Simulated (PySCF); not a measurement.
**Structure and isotropic susceptibility**

Theory: GIAO BHandHLYP/pcSseg-1 magnetisability, rotational g tensor and spin-rotation constants, non-relativistic, gas phase (PySCF). Geometry: GFN2-xTB.

Each molecule in one low-energy conformer.

Task: How does the isotropic susceptibility change along this series?
- [H]/N=C\OC(C)=O (H on C replaced by OCOCH3)
- [H]/N=C\C=N/[H] (H on C replaced by CH=NH)
- [H]/N=C\C(C)C (H on C replaced by iPr)
- [H]/N=C/OC=O (H on C replaced by OCHO)
- [H]/N=C\CF (H on C replaced by CH2F)
- [H]/N=C\CC(F)(F)F (H on C replaced by CH2CF3)
- [H]/N=C\OCC (H on C replaced by OC2H5)

Result: 
```csv
molecule,"χ, cgs (10⁻⁶ cm³/mol)",magnetisability anisotropy (10⁻³⁰ J/T²)
[H]/N=C\OC(C)=O,-43.5,184
[H]/N=C\C=N/[H],-24.5,403
[H]/N=C\C(C)C,-51.3,212
[H]/N=C/OC=O,-30.5,197
[H]/N=C\CF,-29.2,188
[H]/N=C\CC(F)(F)F,-49.6,197
[H]/N=C\OCC,-47.7,125
```
The isotropic susceptibility is lowest for [H]/N=C\C(C)C and highest for [H]/N=C\C=N/[H].

Timing: 7 timed runs behind this (inputs of 8 to 14 atoms) took 3.7 to 17 s of wall time each (median 9.9 s), on one thread of Arm Neoverse N1 or Arm Neoverse V1. The hosts were shared with other jobs.
